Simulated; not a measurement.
Basis sets compared for CoF(CO)4 (CoC₄O₄F). Total charge 0; singlet. Geometry r2SCAN-D4/def2-SVP. The program on 4 threads of Arm Neoverse V2 on a shared host; times are rough, and most runs start from earlier orbitals.

```xyz
10

Co   -0.0442    0.0525    0.0189
F    -1.1978    1.4243    0.5154
C     1.0464   -1.2443   -0.4506
O     1.7566   -2.0887   -0.7563
C     1.2234    1.3548    0.1418
O     1.9020    2.2655    0.2586
C    -1.0936   -0.0106   -1.4686
O    -1.8317    0.0656   -2.3364
C    -0.6478   -0.7283    1.5499
O    -1.1133   -1.0909    2.5273
```

Binding counts from free atoms (Co quartet, F doublet, C triplet, O triplet) in the same basis, without a counterpoise term.

```
           level  functions  energy (Eh)  HOMO (eV)  LUMO (eV)  binding per atom (eV)  wall time
 PBE-D4/def2-SVP        157   -1934.6507      -6.11      -3.67                   5.94      1.6 s
PBE0-D4/def2-SVP        157   -1934.5595      -7.66      -2.00                   5.38      2.5 s
```

Q: Estimate the rows for PBE-D4/def2-TZVP, PBE0-D4/def2-TZVP.

A: 
| level | functions | energy (Eh) | HOMO (eV) | LUMO (eV) | binding per atom (eV) | wall time |
| --- | --- | --- | --- | --- | --- | --- |
| PBE-D4/def2-TZVP | 324 | -1935.5029 | -6.43 | -3.98 | 5.79 | 3.6 s |
| PBE0-D4/def2-TZVP | 324 | -1935.4083 | -7.87 | -2.25 | 5.29 | 8 s |
